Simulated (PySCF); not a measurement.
PySCF was given this input:
```python
from pyscf import gto, scf, dft

mol = gto.M(
    atom='''
C    -1.098627    0.003037   -0.023013
Cl    0.576869   -0.001595    0.012084
H    -1.604785    0.945302   -0.039270
H    -1.610222   -0.936413   -0.028077
''',
    basis='6-31g*',
    charge=0,
    spin=1,
    verbose=4,
)

mf = dft.UKS(mol)
mf.xc = 'pbe'
mf.kernel()
```

Predict the HOMO energy from PBE/6-31G* (PySCF).

-4.59 eV

Estimate the number of basis functions that PBE/6-31G* returns for this input.

36

Predict the <S^2> from PBE/6-31G*.

0.753

What is the computed Mulliken (on the basis functions themselves) charges in atom order (PBE/6-31G*)?

C1 -0.46, Cl2 0.04, H3 0.21, H4 0.21

Give the dipole moment at the level PBE/6-31G*.

1.00 D

Give the nuclear repulsion energy at the level PBE/6-31G*.

45.9886 Eh

These values belong to the state on which the SCF converged, which isn't shown to be the lowest.
